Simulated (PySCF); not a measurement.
Precursor series Zr CH3-H. All species are isolated molecules in the gas phase. One relaxed conformer stands for each flexible species; it need not be the lowest.

The numbers are results of PySCF with TPSSh-D3(BJ)/def2-TZVP // PBE-D3(BJ)/def2-SVP, not measurements. 

```csv
species,coordination number,HOMO (eV),LUMO (eV),charge on the central atom (Mulliken) (e)
0 of 4 CH3 replaced by H ([Zr(CH3)4]),[?],-6.71,-1.23,1.48
1 of 4 CH3 replaced by H ([Zr(CH3)3(H)]),4,-6.91,-1.55,[?]
2 of 4 CH3 replaced by H,[?],[?],-2.01,1.07
4 of 4 CH3 replaced by H,4,-7.96,-2.90,0.81
```

Task: Fill in the missing entries.

Result: 
- 0 of 4 CH3 replaced by H ([Zr(CH3)4]), coordination number: 4
- 1 of 4 CH3 replaced by H ([Zr(CH3)3(H)]), charge on the central atom (Mulliken) (e): 1.27
- 2 of 4 CH3 replaced by H, coordination number: 4
- 2 of 4 CH3 replaced by H, HOMO (eV): -7.16
